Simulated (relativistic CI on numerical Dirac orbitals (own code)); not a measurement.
Radial Dirac CI calculation of Br+.

Command:

```sh
python run_levels.py task.json out
```

Input:

```
atom Br  Z=35  charge=1  electrons=34
nucleus A=79  rms_radius_fm=4.1629
hamiltonian dirac-coulomb  breit=on  qed=on  c_scale=1
orbitals kli  potential=per-configuration
slater_scale 1
correlation none
mixing on
grid step=0.0125 r_max=100.6
scf mixing=0.7 start=green max_iterations=150 tolerance=1e-05 node_fill=0.05
configurations
  [Ar] 3d10 4s2 4p4
  [Ar] 3d10 4s2 4p3 4d
  [Ar] 3d10 4s 4p5
  [Ar] 3d10 4s2 4p3 5s
  [Ar] 3d10 4s2 4p2 4d2
end
```

Output:

```
SCF 1: [Ar] 3d10 4s2 4p4
 iter      energy (Ha)   residual   last orbital (Ha)
    1     -2596.548140   1.75e+00     -1.30328
    2     -2603.160478   8.00e-01     -0.67642
    3     -2604.571823   8.83e-02     -0.82464
    4     -2604.583801   7.69e-03     -0.80507
    5     -2604.583833   4.89e-03     -0.80889
    6     -2604.584159   2.41e-04     -0.81076
    7     -2604.584149   1.76e-05     -0.81068
    8     -2604.584150   4.60e-06     -0.81068
SCF 2: [Ar] 3d10 4s2 4p3 4d
 iter      energy (Ha)   residual   last orbital (Ha)
    1     -2596.325295   1.72e+00     -0.44320
    2     -2602.705829   8.05e-01     -0.24112
    3     -2604.043643   7.74e-02     -0.28215
    4     -2604.051820   8.40e-03     -0.27296
    5     -2604.051393   1.75e-03     -0.27171
    6     -2604.051555   3.68e-04     -0.27157
    7     -2604.051542   2.43e-05     -0.27148
    8     -2604.051543   3.75e-06     -0.27148
SCF 3: [Ar] 3d10 4s 4p5
 iter      energy (Ha)   residual   last orbital (Ha)
    1     -2596.051538   1.75e+00     -1.30328
    2     -2602.602475   8.19e-01     -0.66510
    3     -2604.020767   8.33e-02     -0.82439
    4     -2604.031424   4.54e-03     -0.80292
    5     -2604.031215   4.18e-03     -0.80563
    6     -2604.031487   2.55e-04     -0.80720
    7     -2604.031477   3.37e-05     -0.80710
    8     -2604.031479   2.35e-06     -0.80711
SCF 4: [Ar] 3d10 4s2 4p3 5s
 iter      energy (Ha)   residual   last orbital (Ha)
    1     -2596.734677   1.68e+00     -0.42390
    2     -2602.953360   7.14e-01     -0.32435
    3     -2604.113674   7.57e-02     -0.34673
    4     -2604.122074   4.01e-03     -0.34011
    5     -2604.122183   2.24e-03     -0.33945
    6     -2604.122371   2.88e-04     -0.33937
    7     -2604.122362   5.21e-06     -0.33931
SCF 5: [Ar] 3d10 4s2 4p2 4d2
 iter      energy (Ha)   residual   last orbital (Ha)
    1     -2596.032924   1.67e+00     -0.44320
    2     -2602.183814   7.96e-01     -0.25279
    3     -2603.438543   5.81e-02     -0.32039
    4     -2603.443283   1.04e-02     -0.31225
    5     -2603.442738   1.45e-03     -0.31150
    6     -2603.442857   1.94e-04     -0.31148
    7     -2603.442849   1.49e-05     -0.31145
    8     -2603.442850   7.44e-07     -0.31145
orbital energies (Ha): 3s -9.4242  3p1/2 -7.2110  3p3/2 -6.9611  3d3/2 -3.1230  3d5/2 -3.0834  4s -1.2862  4p1/2 -0.8307  4p3/2 -0.8107
configuration averages (Ha): Dirac-Coulomb, Breit, QED
  4s2 4p4                      -2604.584150    1.292761    0.868061
  4s2 4p3 4d                   -2604.051543    1.292324    0.868130
  4s 4p5                       -2604.031479    1.292713    0.867324
  4s2 4p3 5s                   -2604.122362    1.292496    0.868250
  4s2 4p2 4d2                  -2603.442850    1.291757    0.868187
levels: no., configuration, term, J, E (cm-1), weight
   1 4s2 4p4                3P   2                0.0  0.97
   2 4s2 4p4                3P   1             3043.3  0.99
   3 4s2 4p4                3P   0             3837.4  0.97
   4 4s2 4p4                1D   2            14457.7  0.97
   5 4s2 4p4                1S   0            31675.7  0.96
   6 4s2 4p3 5s             5S*  2            90595.4  0.99
   7 4s2 4p3 5s             3S*  1            96518.5  0.98
   8 4s 4p5                 3P*  2            96934.5  0.60
   9 4s 4p5                 3P*  1            99013.1  0.50
  10 4s2 4p3 4d             5D*  0            99916.4  0.51
  11 4s2 4p3 4d             5D*  3           100734.4  0.99
  12 4s2 4p3 4d             5D*  4           100753.5  0.99
  13 4s2 4p3 4d             5D*  2           100833.3  0.97
  14 4s2 4p3 4d             5D*  1           101102.8  0.82
lowest total energy -2602.476252 Ha
end: converged
```

Against the reference input this run has: SCF tolerance 1e-05, SCF mixing 0.7. The reference run ends at -2602.476253 Ha with Breit and QED terms. The change (SCF tolerance 1e-05, SCF mixing 0.7) leaves the energy and the levels as they were.

With so few configurations and no correlation, terms lie too far apart (by 10 to 50 % or more near neutrality), their order can be wrong, and levels of other configurations are missing.
